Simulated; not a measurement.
A set of 12 reactions (substitution), with CCSD(T)/CBS values in kJ/mol:

```tsv
reaction	ΔE
`N=C(O)F` + NH₃ → `N=C(N)O` + H–F	-27.1
`[OH][AlH][CH2]S` + `[SH][GeH3]` → `SC[S][GeH3]` + `[OH][AlH2]`	54.6
`CSC(C)C` + H–F → `CSC(C)F` + CH₄	29.8
`FCC1(F)C=N1` + `CBS` → `CBSCF` + `FC1C=N1`	22.5
`CCCCCCCCCl` + HCl → `ClCCl` + `CCCCCCC`	45.1
`CC1(S)[SiH2]S1` + `[OH][Sc]([F])[F]` → `C[O][Sc]([F])[F]` + `SC1[SiH2]S1`	58.4
`[CH3][Ga]([OH])[OH]` + `[SH][InH2]` → `C[S][InH2]` + `[OH][GaH][OH]`	62.7
`C[C](=O)[GaH2]` + `O[SiH3]` → `CC(=O)O[SiH3]` + `[GaH3]`	-38.9
`[CH3][Ge][Br]` + `[OH][GaH2]` → `C[O][GaH2]` + `[GeH][Br]`	108.0
`FC([SiH3])[SiH2]Cl` + `[OH][GaH][Br]` → `FC([SiH3])[O][GaH][Br]` + `[SiH3]Cl`	44.3
`F[SiH2]CC[SiH3]` + NH₃ → `NCC[SiH2]F` + SiH₄	60.7
`C[NH][SnH2][F]` + `[OH][Ge]([OH])([SiH3])[Cl]` → `C[O][Ge]([OH])([SiH3])[Cl]` + `[NH2][SnH2][F]`	12.8
```

Isolated molecules relaxed with PBE0-D4/def2-TZVP; ΔE leaves out vibrations. CCSD(T)/CBS is the MP2 limit (def2-TZVPP, def2-QZVPP) plus CCSD(T) − MP2 in def2-TZVPP, frozen cores. This one scheme is used for every species. DFT in def2-TZVPP. B3LYP here is the variant with VWN-RPA as its local correlation; programs differ in this. Elements past krypton have def2 core potentials. For Br, Ga, Ge, In, Sc, Sn outer-core shells are correlated without core-valence functions, which leaves a few kJ/mol of doubt a bond. Scalar relativity is left out up to krypton. Each species was taken in one conformer, which may not be the lowest. Close contacts that the SMILES don't draw, and that count in the energies: Ga···F 2.17 Å in `FC([SiH3])[O][GaH][Br]`.

Question: Give the mean, mean absolute and largest difference (level minus CCSD(T)/CBS, kJ/mol) for: PBE-D4, r2SCAN-D4, PBE0-D4, ωB97X-V, B2PLYP, PBE, PBE0, B3LYP, MP2/def2-TZVPP, SCS-MP2/def2-TZVPP, CCSD/def2-TZVPP, CCSD(T)/def2-TZVPP, MP2/def2-QZVPP, SCS-MP2/def2-QZVPP. (Estimate.)

Answer: the program gave:
| level | mean | mean absolute | largest |
| --- | --- | --- | --- |
| PBE-D4 | -4.4 | 5.9 | -16.6 |
| r2SCAN-D4 | -4.0 | 6.8 | -21.7 |
| PBE0-D4 | -3.2 | 4.6 | -12.0 |
| ωB97X-V | -5.4 | 7.6 | -17.6 |
| B2PLYP | -4.1 | 6.2 | -17.0 |
| PBE | -5.0 | 8.0 | -22.9 |
| PBE0 | -3.8 | 6.6 | -15.5 |
| B3LYP | -6.6 | 9.8 | -28.6 |
| MP2/def2-TZVPP | 1.5 | 3.0 | 8.0 |
| SCS-MP2/def2-TZVPP | -1.9 | 2.8 | -7.0 |
| CCSD/def2-TZVPP | -1.5 | 4.9 | -8.6 |
| CCSD(T)/def2-TZVPP | -1.5 | 3.8 | -7.8 |
| MP2/def2-QZVPP | 2.3 | 3.9 | 9.6 |
| SCS-MP2/def2-QZVPP | -0.9 | 1.3 | -3.3 |

The largest T1 diagnostic in the set is 0.017, for `C[C](=O)[GaH2]` (customary mark 0.02).

CCSD(T)/CBS is a level of theory with its own doubt, and the functionals carry their triple-zeta basis error, so these figures describe this set and don't rank the functionals.

Wall times of runs on species here (2 to 26 atoms): PBE-D4/def2-TZVPP single point (46 runs), 0.2 to 6.5 s each on 2 to 4 threads, plus one NVIDIA H100 GPU for 4 of the runs; wB97X-V/def2-TZVPP single point (46 runs), 0.4 to 17 s each on 2 to 4 threads, plus one NVIDIA H100 GPU for 4 of the runs; MP2/def2-QZVPP single point (34 runs), 4.3 to 46 s each on 2 to 4 threads, plus one NVIDIA H100 GPU for 4 of the runs; PBE0-D4/def2-TZVP vibrational analysis (36 runs), 1.2 s to 4.4 min each on 2 to 4 threads, plus one NVIDIA H100 GPU for one of the runs. They ran on various AMD EPYC, Arm Neoverse and Intel Xeon processors (where recorded). Some hosts and some GPUs were shared, and the program was a development build.
